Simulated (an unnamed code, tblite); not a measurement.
Removing and adding an electron: `Sc1cc2sc(-c3cc4sc(-c5cc6sc(S)cc6s5)cc4s3)cc2s1`. Total charge 0; singlet. Geometry: PBE-D4/def2-SVP. The unnamed code, gas phase; energy differences of separate SCF runs; the oxidised species was run as a doublet alone; the reduced species was run as a doublet alone.

```xyz
34

S    -4.120   -3.270   -8.676
C    -3.321   -2.679   -7.220
C    -3.686   -1.564   -6.475
C    -2.903   -1.452   -5.296
S    -2.818   -0.312   -3.981
C    -1.487   -1.207   -3.234
C    -0.920   -0.740   -1.994
C    -1.323    0.340   -1.206
C    -0.514    0.481   -0.055
S    -0.476    1.577    1.297
C     0.918    0.739    1.995
C     1.486    1.206    3.235
C     1.128    2.328    3.984
C     1.935    2.466    5.141
S     2.024    3.605    6.456
C     3.322    2.681    7.219
S     4.122    3.273    8.673
C     3.688    1.566    6.473
C     2.904    1.453    5.295
S     2.819    0.313    3.980
C     1.322   -0.342    1.207
C     0.512   -0.482    0.056
S     0.474   -1.579   -1.296
C    -1.130   -2.330   -3.983
C    -1.936   -2.467   -5.141
S    -2.025   -3.605   -6.456
H    -3.058   -3.136   -9.528
H    -4.474   -0.868   -6.789
H    -2.173    0.984   -1.467
H     0.325    3.014    3.685
H     3.063    3.137    9.528
H     4.478    0.872    6.786
H     2.172   -0.985    1.468
H    -0.328   -3.017   -3.683
```

The xTB rows come from tblite. Single mean-field runs in def2-TZVP are fitted with def2-universal-jkfit.

(1) Estimate orbital energies and vertical ionisation energies and electron affinities at: GFN1-xTB; GFN2-xTB; PBE-D4/def2-TZVP; PBE0-D4/def2-TZVP.

Answers

(1) 
```csv
level,−HOMO (eV),vertical IE (eV),−LUMO (eV),vertical EA (eV),HOMO–LUMO gap (eV),IE − EA (eV)
GFN1-xTB,10.22,11.82,8.55,6.92,1.67,4.89
GFN2-xTB,10.05,11.50,8.43,6.96,1.62,4.53
PBE-D4/def2-TZVP,4.72,6.22,2.96,1.56,1.76,4.66
PBE0-D4/def2-TZVP,5.46,6.47,2.43,1.49,3.03,4.97
```

 Raw xTB energy differences between charge states are shifted by several eV; the methods need an empirical correction for them. Sets without diffuse functions give affinities that are too small.

Wall time of the runs with 34 atoms in the input: PBE-D4/def2-TZVP single point in the unnamed code (3 runs), 14 to 20 s each on one NVIDIA H100 GPU, with 2 threads; PBE0-D4/def2-TZVP single point in the unnamed code (3 runs), 18 to 25 s each on one NVIDIA H100 GPU, with 2 threads. They ran on 2 threads of AMD EPYC 7R13, plus one NVIDIA H100 GPU. The hosts and some GPUs were shared, so the times are rough. The unnamed code was a development build.
